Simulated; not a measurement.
C2H6OSn. Charge 0, multiplicity 1. Sn: def2 effective core potential. The bonds changed during the relaxation, so this is another structure than the one it started from.

```xyz
10

O    -0.086    0.255   -1.814
C    -0.465   -0.226   -0.628
C     0.273   -1.170    0.008
Sn    1.132    0.657    1.519
H    -0.554    1.074   -2.002
H    -1.401    0.135   -0.213
H    -0.173   -1.710    0.832
H     1.150   -1.585   -0.472
H    -0.442    0.631    2.345
H     0.567    1.940    0.426
```

(1) List the harmonic frequencies (cm⁻¹, unscaled) at PBE0-D4/def2-TZVP. (An estimate is asked.)

(2) Is this a minimum?

(3) Give the ideal-gas thermochemistry at 298.15 K and 1 bar (rigid rotor, harmonic oscillator; point group C1, symmetry number 1).

(4) And at 400, 500, 600, 800 and 1000 K?

(5) Rotational constants (cm⁻¹)?

Answers

(1) The calculation gave: 122, 157, 226, 312, 437, 486, 517, 556, 773, 799, 883, 948, 996, 1172, 1303, 1337, 1433, 1655, 1694, 1696, 3174, 3191, 3276, 3859.

(2) Yes, all 24 modes are real.

(3) Zero-point energy 185.4 kJ/mol; H(298) − E = 204.6 kJ/mol; entropy 337.1 J/(mol·K), of which translation 172.5, rotation 112.1, vibration 52.5; G(298) − E = 104.1 kJ/mol.

(4) 
```tsv
T (K)	H − E (kJ/mol)	S (J/mol/K)	G − E (kJ/mol)
400	215.7	369.0	68.1
500	228.4	397.3	29.8
600	242.6	423.1	-11.3
800	274.3	468.6	-100.6
1000	309.3	507.5	-198.3
```

(5) 0.3482, 0.05837, 0.05346.

Wall times of runs on this molecule (10 atoms): PBE0-D4/def2-TZVP relaxation, 31 s; PBE0-D4/def2-TZVP vibrational analysis, 2.7 min. They ran on 4 threads of Intel Xeon Platinum 8488C. The hosts were shared, and the program was a development build.
